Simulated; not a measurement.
The numbers below are computed, except where a source is named.
Correlation energies from several functionals, in hartree. Species: Pd [Kr] 4d10; B+ [He] 2s2; He [He]; Pt55+ [Ar] 3d5; Th4+ [Rn]. Level of theory: non-relativistic Kohn-Sham, exchange-only B88, spin-polarised, spherical densities, point nucleus (a radial shooting solver on a logarithmic mesh with Libxc functionals). Every spin shell is full or empty, so the densities are truly spherical. Functionals are evaluated on that one density, not self-consistently.

functional       Pd         B+         He    Pt55+     Th4+
PW92        -4.3387   -0.25195   -0.11165  -2.9567  -9.2441
VWN5        -4.3577   -0.25292   -0.11204  -2.9657  -9.2806
PZ          -4.3366   -0.25175   -0.11147  -2.9497  -9.2557
PBE         -2.4106  -0.091534  -0.040881  -1.2280  -5.4530
PBEsol      -2.7315   -0.11239  -0.051428  -1.4333  -6.0962
LYP         -2.3143   -0.10692  -0.043671  -1.2303  -4.7581
PW91        -2.6038   -0.10243  -0.044788  -1.4394  -5.8527
revTPSS     -2.4433  -0.098525  -0.045296  -1.2426  -5.4926
SCAN        -2.4172  -0.090973  -0.037673  -1.2318  -5.4767
r2SCAN      -2.4307  -0.091219  -0.037673  -1.2432  -5.4981
Tao-Mo      -2.3257  -0.070267  -0.028485  -1.1762  -5.3374

Cost: 5 timed runs behind this took 0.11 to 0.41 s of wall time each (median 0.18 s), on one thread (processor not recorded).
